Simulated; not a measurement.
Problem. The francium ion Fr16+, 71 electrons, occupied as [Xe] 4f14 5d3. Calculated with a radial shooting solver on a logarithmic mesh with Libxc functionals: scalar-relativistic Kohn-Sham, PBE, spin-unpolarised, spherical densities, point nucleus. Some entries of the table are withheld. Estimate them.

orbital,occ.,eigenvalue (hartree),<r^2> (bohr^2),r(max) (bohr)
1s,2,-3738.975,0.0003051,0.008941
2s,2,-693.6336,0.004593,0.05249
2p,6,-587.8800,0.004005,0.04426
3s,2,-179.8050,0.02943,0.1482
3p,6,-150.0092,0.03100,0.1497
3d,10,-122.0282,0.02572,0.1221
4s,2,-52.11224,0.1377,0.3311
4p,6,-42.34063,0.1588,(1)
4d,10,-31.78680,(2),0.3553
4f,14,-20.33026,0.1803,0.3127
5s,2,-18.93962,0.5831,0.6924
5p,6,-15.83649,0.7103,0.7607
5d,3,-12.27869,0.9084,0.8481

Solution. 
(1) 4p r(max) (bohr): 0.3514
(2) 4d <r^2> (bohr^2): 0.1744

Timing: the run behind this needed 0.12 s on one thread (processor not recorded).
